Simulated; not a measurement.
The gradient vanishes at this geometry of [HfH3]+ (point group D3h).

```xyz
4

Hf     0.0000     0.0000     0.0000
H     -0.9014     0.0000     1.5612
H     -0.9014     0.0000    -1.5612
H      1.8028     0.0000     0.0000
```
Charge +1, spin multiplicity 1.

Task: Is this stationary point a minimum or a saddle point for PBE0-D3(BJ)/def2-TZVP with def2 ECPs, restricted? Give the evidence from the Hessian.

Result: First-order saddle, 542i cm⁻¹. Modes (cm⁻¹): 542i, 841, 841, 1833, 1833, 1863. The lowest imaginary mode moves mainly H2, H3, H4. Stepping along it and relaxing lowers the energy by 38.83 kJ/mol: the bonds are kept, in a shape that is pyramidal, angles summing to 304° (that point against this one: sorted bond angles differing by up to 19°), and the point group is then C3v (minimum). The finite-difference Hessian keeps the D3 coordination weights fixed. Spin–orbit coupling is left out, which matters for heavy atoms.
